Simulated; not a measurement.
Isomers of C2H6FIn, B3LYP-D3(BJ)/def2-TZVP minima; one conformer of each, the lowest of an xTB search, which can miss the lowest at this level.

A: C[CH2][InH][F]

B: [CH3][In]([CH3])[F]

Run with an electronic-structure code (Gaussian basis) for Hartree–Fock, density functionals and correlated methods.  In def2 rows elements past Kr take small-core potentials, without spin–orbit coupling.

Q: Rank these by electronic energy (lowest first), as wB97X-V/def2-TZVPP gives it.

A: B (0.0 kJ/mol), A (40.0 kJ/mol)

The program is an electronic-structure code.
